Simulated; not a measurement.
Values are calculated unless marked as measured or tabulated.
All-electron atom: Ne in [Ne] (the NIST ground configuration). Level of theory: scalar-relativistic Kohn-Sham, Wu-Cohen GGA, spin-unpolarised, spherical densities, finite nucleus; Fermi nuclear charge, rms radius 3.0055 fm (a radial shooting solver on a logarithmic mesh with Libxc functionals).

Local quantities along the radius. ELF = 1/(1 + alpha^2) is the electron localisation function; alpha = (tau - tau_W)/tau_unif compares the Pauli kinetic energy density with that of the uniform gas. tau is taken from the large components.

r (bohr)	ELF	alpha
0.005027	1.000	0.005338
0.005578	1.000	0.005403
0.006189	1.000	0.005479
0.006867	1.000	0.005569
0.007681	1.000	0.005681
0.008523	1.000	0.005802
0.009457	1.000	0.005942
0.01049	1.000	0.006103
0.01164	1.000	0.006290
0.01292	1.000	0.006505
0.01445	1.000	0.006776
0.01604	1.000	0.007070
0.01779	1.000	0.007413
0.01974	1.000	0.007815
0.02191	1.000	0.008289
0.02431	1.000	0.008851
0.02719	1.000	0.009578
0.03017	1.000	0.01039
0.03347	1.000	0.01139
0.03714	1.000	0.01260
0.04121	1.000	0.01411
0.04573	1.000	0.01600
0.05074	1.000	0.01839
0.05676	1.000	0.02175
0.06298	0.999	0.02588
0.06988	0.999	0.03139
0.07754	0.998	0.03889
0.08604	0.998	0.04931
0.09547	0.996	0.06411
0.1068	0.992	0.08766
0.1185	0.986	0.1207
0.1315	0.972	0.1712
0.1459	0.941	0.2498
0.1619	0.877	0.3736
0.1796	0.756	0.5678
0.2009	0.558	0.8908
0.2229	0.367	1.314
0.2473	0.234	1.808
0.2745	0.170	2.213
0.3045	0.156	2.324
0.3379	0.188	2.080
0.378	0.279	1.606
0.4194	0.416	1.186
0.4653	0.566	0.8761
0.5163	0.688	0.6740
0.5729	0.768	0.5490
0.6357	0.817	0.4739
0.7054	0.843	0.4310
0.789	0.857	0.4093
0.8755	0.858	0.4066
0.9714	0.851	0.4189
1.078	0.834	0.4468
1.196	0.805	0.4925
1.327	0.761	0.5606
1.484	0.692	0.6672
1.647	0.604	0.8090
1.828	0.495	1.010
2.028	0.373	1.297
2.25	0.255	1.710
2.497	0.158	2.308
2.793	0.085	3.276
3.099	0.044	4.668
3.438	0.021	6.890
3.815	0.009	10.62

On this mesh the ELF has minima near r = 0.30 bohr, which separate the shells, and maxima near 0.88 (0.86).

Time and hardware: the calculation behind this took 0.04 s of wall time on one thread (processor not recorded).
